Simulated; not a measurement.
Lv, configuration [Rn] 5f14 6d10 7s2 7p4 (a chosen configuration; the ground configuration is not known).

All-electron calculation, Dirac Kohn-Sham, LDA (Slater exchange, Perdew-Zunger correlation), spin-unpolarised, spherical densities, finite nucleus; open shells are shared between the two j in proportion to 2j + 1; Fermi nuclear charge, rms radius 6.12 fm (estimated from 0.836 A^(1/3) + 0.57 fm). Program: a radial shooting solver on a logarithmic mesh with Libxc functionals.

Energy parts (hartree):
| part | energy |
|---|---|
| total | -52213.7732 |
| kinetic | 77826.1771 |
| electron-nucleus | -147651.2121 |
| Hartree | 18342.4802 |
| exchange-correlation | -731.2184 |

Orbitals (lengths in bohr, moments of r in powers of bohr; <r^-3> diverges for s and p1/2; r(max) is where P^2 peaks):
| orbital | occ. | eigenvalue (hartree) | <r^-3> | <1/r> | <r> | r(max) |
|---|---|---|---|---|---|---|
| 1s1/2 | 2 | -7747.846 | - | 204.2 | 0.009161 | 0.004769 |
| 2s1/2 | 2 | -1602.982 | - | 55.54 | 0.03751 | 0.03225 |
| 2p1/2 | 2 | -1569.337 | - | 56.97 | 0.02865 | 0.02034 |
| 2p3/2 | 4 | -1080.457 | 85070 | 30.00 | 0.04281 | 0.03315 |
| 3s1/2 | 2 | -433.3624 | - | 19.21 | 0.1001 | 0.09357 |
| 3p1/2 | 2 | -415.3842 | - | 19.45 | 0.09195 | 0.08448 |
| 3p3/2 | 4 | -296.4384 | 23540 | 12.28 | 0.1172 | 0.1092 |
| 3d3/2 | 4 | -266.7214 | 4279 | 12.18 | 0.09965 | 0.08220 |
| 3d5/2 | 6 | -247.3781 | 2750 | 11.21 | 0.1063 | 0.08809 |
| 4s1/2 | 2 | -126.2252 | - | 8.114 | 0.2149 | 0.2076 |
| 4p1/2 | 2 | -117.0747 | - | 8.097 | 0.2097 | 0.2013 |
| 4p3/2 | 4 | -82.77003 | 7015 | 5.666 | 0.2554 | 0.2462 |
| 4d3/2 | 4 | -68.20126 | 1257 | 5.502 | 0.2463 | 0.2321 |
| 4d5/2 | 6 | -62.89457 | 776.4 | 5.151 | 0.2581 | 0.2433 |
| 4f5/2 | 6 | -43.81725 | 213.8 | 4.945 | 0.2369 | 0.1976 |
| 4f7/2 | 8 | -42.23694 | 192.1 | 4.815 | 0.2423 | 0.2023 |
| 5s1/2 | 2 | -34.15327 | - | 3.758 | 0.4223 | 0.4115 |
| 5p1/2 | 2 | -29.92493 | - | 3.674 | 0.4268 | 0.4132 |
| 5p3/2 | 4 | -19.79888 | 2065 | 2.731 | 0.5147 | 0.4963 |
| 5d3/2 | 4 | -13.55950 | 338.7 | 2.534 | 0.5396 | 0.5098 |
| 5d5/2 | 6 | -12.16658 | 204.5 | 2.388 | 0.5648 | 0.5323 |
| 6s1/2 | 2 | -6.93560 | - | 1.701 | 0.8445 | 0.8032 |
| 6p1/2 | 2 | -5.31644 | - | 1.599 | 0.8899 | 0.8353 |
| 5f5/2 | 6 | -4.71476 | 43.87 | 2.045 | 0.6348 | 0.5621 |
| 5f7/2 | 8 | -4.40069 | 38.75 | 1.991 | 0.6497 | 0.5739 |
| 6p3/2 | 4 | -3.00142 | 445.1 | 1.199 | 1.108 | 1.023 |
| 6d3/2 | 4 | -1.07621 | 52.04 | 0.9610 | 1.360 | 1.181 |
| 6d5/2 | 6 | -0.86986 | 29.56 | 0.8922 | 1.454 | 1.249 |
| 7s1/2 | 2 | -0.77838 | - | 0.6641 | 1.972 | 1.749 |
| 7p1/2 | 1.33333 | -0.39374 | - | 0.5539 | 2.341 | 1.982 |
| 7p3/2 | 2.66667 | -0.15700 | 36.49 | 0.3766 | 3.340 | 2.711 |

The highest occupied level is 7p3/2 at -4.272 eV. Summed over all electrons, <r^2> = 97.62 bohr^2, which gives a Langevin (diamagnetic) susceptibility term of -77.3 x 10^-6 cm^3/mol. The density falls to 0.001 e/bohr^3 at r = 4.93 bohr. The electron density at the nucleus is 5.027e+07 e/bohr^3.

Time and hardware: the calculation behind this took 0.29 s (wall time) on one thread (processor not recorded).
